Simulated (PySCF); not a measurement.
Screening by computed properties: pick the candidate that meets the target.

All species are isolated and taken at one optimised geometry, non-relativistic unless stated; the electronic structure was computed with PySCF and density fitting.

The conformers computed, where there is a choice (atom-mapped SMILES and torsion angles):
- `[CH3:1][C@H:2]([Cl:3])[CH2:4][CH2:5][Cl:6]`: C1–C2–C4–C5 -174°, C2–C4–C5–Cl6 67°
- `[O:1]=[CH:2][C:3]1=[C:4]([Cl:5])[CH:6]=[CH:7][C@@H:8]1[F:9]`: O1–C2–C3–C4 0°
- `[O:1]=[CH:2][c:3]1[n:4][n:5][c:6]([C:7]([F:8])([F:9])[F:10])[o:11]1`: O1–C2–C3–N4 180°, N5–C6–C7–F8 0°
- `[CH3:1][O:2][P:3](=[O:4])([O:5][CH3:6])[O:7][CH3:8]`: C1–O2–P3–O4 -40°, O2–P3–O5–C6 87°, O2–P3–O7–C8 -167°

The conformers of `CN1CCCC1` and `NC1CCCC1` aren't listed.

Question: Wanted: HOMO–LUMO gap between 9.2 eV and 11.15 eV (CAM-B3LYP/def2-SVPD) and lowest triplet excitation (Tamm–Dancoff) below 5.9 eV (TDA CAM-B3LYP/def2-SVPD), at GFN2-xTB geometries. Which candidate meets both?
A. `C[C@H](Cl)CCCl`
B. `O=CCl`
C. `FC(F)(c1oc(C=O)nn1)F`
D. `COP(=O)(OC)OC`
E. `O=CC1=C(Cl)C=C[C@@H]1F`
F. `CN1CCCC1`
G. `NC1CCCC1`

Answer: B. Computed values:
| species | HOMO–LUMO gap | lowest triplet excitation (Tamm–Dancoff) |
| --- | --- | --- |
| O=CC1=C(Cl)C=C[C@@H]1F | 6.88 eV | 2.29 eV |
| FC(F)(c1oc(C=O)nn1)F | 8.17 eV | 3.16 eV |
| CN1CCCC1 | 9.00 eV | 5.85 eV |
| NC1CCCC1 | 9.44 eV | 5.97 eV |
| O=CCl | 10.05 eV | 4.41 eV |
| C[C@H](Cl)CCCl | 11.08 eV | 6.76 eV |
| COP(=O)(OC)OC | 11.22 eV | 7.97 eV |

Question: Wanted: lowest singlet excitation between 3.5 eV and 4 eV (TDDFT CAM-B3LYP/def2-SVPD) and dipole moment below 2.1 D (CAM-B3LYP/def2-SVPD), at GFN2-xTB geometries. Which candidate meets both?
A. `O=CC1=C(Cl)C=C[C@@H]1F`
B. `O=CCl`
C. `C[C@H](Cl)CCCl`
D. `COP(=O)(OC)OC`
E. `c1(nnc(C=O)o1)C(F)(F)F`

Answer: E. Computed values:
```csv
species,lowest singlet excitation,dipole moment
O=CC1=C(Cl)C=C[C@@H]1F,3.36 eV,4.23 D
c1(nnc(C=O)o1)C(F)(F)F,3.72 eV,0.83 D
O=CCl,4.98 eV,1.95 D
C[C@H](Cl)CCCl,7.44 eV,2.25 D
COP(=O)(OC)OC,8.25 eV,0.65 D
```

Question: Wanted: electronic spatial extent ⟨r²⟩ about the centre of nuclear charge below 1200 bohr² (CAM-B3LYP/def2-SVPD) and static isotropic polarisability above 74 au (CAM-B3LYP/def2-SVPD), at GFN2-xTB geometries. Which candidate meets both?
A. `F[C@H]1C=CC(Cl)=C1C=O`
B. `COP(=O)(OC)OC`
C. `O=CCl`
D. `ClCC[C@@H](Cl)C`

Answer: D. Computed values:
| species | electronic spatial extent ⟨r²⟩ about the centre of nuclear charge | static isotropic polarisability |
| --- | --- | --- |
| O=CCl | 212 bohr² | 30.9 au |
| ClCC[C@@H](Cl)C | 1114 bohr² | 76.7 au |
| COP(=O)(OC)OC | 1125 bohr² | 71.9 au |
| F[C@H]1C=CC(Cl)=C1C=O | 1332 bohr² | 86.5 au |

Run times: 7 timed runs behind this (TDDFT CAM-B3LYP/def2-SVPD; inputs of 4 to 17 atoms) took 2.7 to 98 s of wall time each (median 58 s), on one thread of Arm Neoverse N1 or Arm Neoverse V1 (where recorded). Some hosts were shared with other jobs.
